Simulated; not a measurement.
Reactions of propene (`C=CC`).

Gas-phase electronic energies from the program, PBE0-D4/def2-TZVP geometries. CBS: MP2 limit from def2 TZ/QZ plus the TZ coupled-cluster correction, frozen cores. This one scheme is used for every species. DFT in def2-TZVPP. B3LYP here is the variant with VWN-RPA as its local correlation; programs differ in this. Elements past krypton have def2 core potentials. For Sn, V outer-core shells are correlated without core-valence functions, which leaves a few kJ/mol of doubt a bond. Scalar relativity is left out up to krypton. Each species was taken in one conformer, which may not be the lowest.

```csv
reaction,ωB97X-V (kJ/mol),PBE-D4 (kJ/mol),B3LYP-D4 (kJ/mol),CCSD(T)/CBS(def2) (kJ/mol)
`C=CC` + `CCN` → `C=CNCC` + CH₄,-11,-19,-16,-6
`C=CC` + `FC(F)F` → `C=CC(F)(F)F` + CH₄,-22,-18,-19,-20
`C=CC` + `[OH][SnH2][SH]` → `C[O][SnH2][SH]` + `C=C`,73,77,71,75
`C=CC` + `[O]=[V]([OH])([OH])[OH]` → `C[O][V](=[O])([OH])[OH]` + `C=C`,59,60,55,60
```

Largest T1 diagnostic: 0.032, for `[O]=[V]([OH])([OH])[OH]`, so its coupled-cluster energy is less sure.

Wall times of runs on species here: PBE0-D4/def2-TZVP vibrational analysis (9 runs), 1.7 s to 1.7 min each. They ran on 2 to 4 threads of various AMD EPYC and Arm Neoverse processors (where recorded), plus one NVIDIA H100 GPU for one of the runs. Some shared hosts and GPUs; development build.
